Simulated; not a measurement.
CaF₂, charge +2, singlet, geometry from GFN2-xTB of the parent state (such geometries of metal compounds can be far from the true shape) (a state made from the parent by changing its charge); BLYP/pcseg-1.

Here is a job for the program.
Input:
```yaml
crystal:
  periodic: [false, false, false]
  atoms:
    - {symbol: Ca, position_ang: [0.48463727, -0.07969732, -0.18176975]}
    - {symbol: F, position_ang: [-0.72534756, 1.23563849, -0.79918929]}
    - {symbol: F, position_ang: [-0.35162414, -1.05853334, 1.20312207]}
basis:
  gaussian:
    orbitals: pcseg-1.json
hamiltonian:
  xc: blyp
total_charge: 2
```
The basis file holds pcseg-1 in the JSON format of the Basis Set Exchange.

It wrote (shortened):

```
Functional definition: BLYP
605 factors; their error is unknown
mean field evaluation 1: about -23812.7065 eV, gradient 1.3e2 eV
mean field evaluation 2: about -23171.8509 eV, gradient 4.9e2 eV
mean field evaluation 4: about -23839.5893 eV, gradient 1.1e1 eV
mean field evaluation 8: about -23839.5895 eV, gradient 1.1e1 eV
mean field evaluation 16: about -23839.8534 eV, gradient 7.6e-1 eV
mean field evaluation 32: about -23839.6046 eV, gradient 9.3e0 eV
mean field evaluation 64: about -23839.7784 eV, gradient 7.7e-1 eV
mean field evaluation 96: about -23839.7208 eV, gradient 8.3e0 eV
mean field evaluation 128: about -23839.7082 eV, gradient 2.2e0 eV
mean field -23840.18322485 eV, -876.1105740567 hartree, gradient 7.4e-6 eV, S^2 0.000000; 15 other end points of the search recorded, 0 dependent functions left out
reference -23840.18346716 eV, -876.1105829616 hartree; 18, 18 occupied and 34, 34 virtual orbitals, 605 factors
Total energy: -23840.18346716 eV, -876.1105829616 hartree
```
